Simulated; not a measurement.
System: SiHSI, charge 0, singlet. No result for the triplet is given here. SiHSI (SMILES S[Si]I).
B3LYP-D3(BJ)/def2-TZVP minimum from the program:
```xyz
4

Si    -0.6441     0.5964     1.3053
I      0.8155    -0.6418    -0.3178
S     -1.9686     1.4723    -0.1390
H     -2.7077     2.1086     0.7919
```

Total energies in def2-SVP, 18 correlated electrons, 19 frozen orbitals. UHF or UKS for unpaired electrons; spin-orbit terms are left out. Cores are frozen in correlated methods (noble-gas shells, and filled d and f shells in the p block). Past Kr the def2 sets carry scalar-relativistic core potentials. Spin-orbit terms, left out, reach several kcal/mol for Br and I, and more for heavier atoms. The restricted determinant is stable towards broken spin symmetry.

```tsv
method	program	energy (Eh)	minus CCSDT(Q) (mEh)
HF	unnamed code	-983.51880	356.59
MP2	unnamed code	-983.82497	50.43
CCSD	unnamed code	-983.86150	13.89
CCSD(T)	unnamed code	-983.87324	2.16
CCSDT(Q)	unnamed code	-983.87540	0.00
```

Rough core times of the program's runs on a shared machine: CCSD(T) under 20 s, CCSDT(Q) 50 s.
